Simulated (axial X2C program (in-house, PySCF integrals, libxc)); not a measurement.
**Outer orbitals of LvS⁻ at 2.666 Å, PBE0**

All values were computed with an in-house all-electron X2C program for linear molecules (integrals from PySCF). Spin-free means the one-electron spin-free X2C Hamiltonian; two-component (2c) means X2C with spin–orbit coupling and atomic mean-field two-electron Coulomb and Gaunt terms, so the difference of the two also holds small scalar two-electron terms. Basis: Lv dyall-acv3z [15s17p12d9f1g], S dyall-av3z [9s8p3d2f] (cores contracted in-house); Gaussian nuclei, density fitting, unrestricted open shells. Masses: Lv 293 u (mass number), S 31.972 u.

The distance is close to the 2c PBE0 minimum; the highest filled and lowest empty levels are listed.

Spin-free orbitals, state M_S = 1/2, Λ = 1 (beyond evenly filled blocks: π+α, π+β, π-α) (Löwdin shares):

```
symmetry  occupied  ε (eV)             atomic character
      σα       yes  -22.99                     99% Lv d
      σβ       yes  -22.95                     99% Lv d
     π+α       yes  -22.86                    100% Lv d
     π-α       yes  -22.86                    100% Lv d
     π+β       yes  -22.81                    100% Lv d
     π-β       yes  -22.79                    100% Lv d
     δ+α       yes  -22.70                    100% Lv d
     δ-α       yes  -22.70                    100% Lv d
     δ+β       yes  -22.62                    100% Lv d
     δ-β       yes  -22.57                    100% Lv d
      σα       yes  -17.89     84% Lv s, 6% S p, 4% S d
      σβ       yes  -17.54     84% Lv s, 6% S p, 4% S d
      σα       yes  -12.75    81% S s, 7% Lv p, 5% Lv d
      σβ       yes  -12.16    80% S s, 8% Lv p, 5% Lv d
      σα       yes   -3.22    59% S p, 36% Lv p, 2% S s
      σβ       yes   -3.07    59% S p, 35% Lv p, 2% S s
     π-α       yes   -2.42            64% S p, 33% Lv p
     π+α       yes   -2.42            64% S p, 33% Lv p
     π+β       yes   -2.01            60% S p, 35% Lv p
     π-β       yes   -1.52            53% S p, 42% Lv p
     π-α       yes   -0.78   58% Lv p, 29% S p, 6% Lv d
     π+α       yes   -0.78   58% Lv p, 29% S p, 6% Lv d
     π+β       yes   -0.29   55% Lv p, 32% S p, 6% Lv d
     π-β        no    1.26   48% Lv p, 37% S p, 8% Lv d
      σα        no    2.09  49% Lv p, 26% Lv s, 16% S p
      σβ        no    2.22  51% Lv p, 26% Lv s, 14% S p
     π+α        no    3.07            97% Lv p, 2% Lv d
     π-α        no    3.07            97% Lv p, 2% Lv d
```

Spinors with spin–orbit coupling (state Ω = 3/2):

| ω | occupied | ε (eV) | atomic character | λ mixture |
| --- | --- | --- | --- | --- |
| 1/2 | yes | -20.05 | 99% Lv d | 59% σ, 41% π |
| -1/2 | yes | -20.04 | 98% Lv d | 60% σ, 40% π |
| 5/2 | yes | -19.99 | 100% Lv d | 100% δ |
| 3/2 | yes | -19.98 | 100% Lv d | 80% π, 20% δ |
| -3/2 | yes | -19.95 | 100% Lv d | 80% π, 20% δ |
| -5/2 | yes | -19.87 | 100% Lv d | 100% δ |
| 1/2 | yes | -17.66 | 85% Lv s, 6% S p, 4% S d | 100% σ |
| -1/2 | yes | -17.35 | 85% Lv s, 6% S p, 4% S d | 100% σ |
| 1/2 | yes | -11.83 | 79% S s, 10% Lv p, 5% Lv d | 99% σ, 1% π |
| -1/2 | yes | -11.43 | 78% S s, 11% Lv p, 5% Lv d | 99% σ, 1% π |
| -1/2 | yes | -6.54 | 85% Lv p, 7% S p, 4% S s | 65% π, 35% σ |
| 1/2 | yes | -6.38 | 84% Lv p, 8% S p, 3% S s | 61% π, 39% σ |
| -1/2 | yes | -1.62 | 62% S p, 33% Lv p | 64% σ, 36% π |
| 1/2 | yes | -1.59 | 60% S p, 35% Lv p | 68% σ, 32% π |
| 3/2 | yes | -1.42 | 68% S p, 29% Lv p | 100% π |
| -1/2 | yes | -0.80 | 83% S p, 6% Lv d, 6% Lv p | 85% π, 15% σ |
| -3/2 | yes | -0.77 | 69% S p, 26% Lv p, 2% Lv d | 100% π |
| 1/2 | yes | -0.54 | 85% S p, 6% Lv d, 4% Lv p | 90% π, 10% σ |
| 3/2 | yes | 0.26 | 60% Lv p, 24% S p, 10% Lv d | 100% π |
| 1/2 | no | 2.00 | 48% Lv p, 41% Lv s, 8% S p | 97% σ, 3% π |
| -3/2 | no | 2.09 | 64% Lv p, 20% S p, 11% Lv d | 100% π |
| -1/2 | no | 2.27 | 52% Lv p, 33% Lv s, 10% S p | 93% σ, 7% π |
| -1/2 | no | 2.68 | 89% Lv p, 5% Lv s, 4% Lv d | 90% π, 10% σ |

The highest filled level is positive, so this functional does not bind it, and the empty levels of an anion are set by the basis.

Q: How does the gap between the highest filled and lowest empty level change from the spin-free to the 2c table?

A: From 1.55 to 1.74 eV at PBE0, a change of 0.19 eV.

Mulliken charges and populations of the two-component result (they depend on the basis, above all on diffuse functions):

Lv 0.00 e (s 13.97 p 33.92 d 40.09 f 28.03), S -1.00 e (s 6.00 p 10.95 d 0.04 f 0.01). ⟨Lz⟩ = 0.96 ħ and ⟨Sz⟩ = 0.54 ħ (0.40 and 0.14 on the two atoms), which add up to Ω.

The state is a single determinant with fixed occupations, the lowest that a limited PBE0 search found. Density functionals use the spin component along the axis (collinear). Without a current term, density functionals place determinants with orbital angular momentum somewhat too high. The highest occupied level of some functionals is positive through self-interaction error; at Hartree–Fock it is bound.

Time and hardware: 3 timed runs behind this (inputs of 2 atoms) took 18 to 73 s of wall time each, on one thread of Arm Neoverse V1. The hosts were shared with other jobs, which can slow a run.
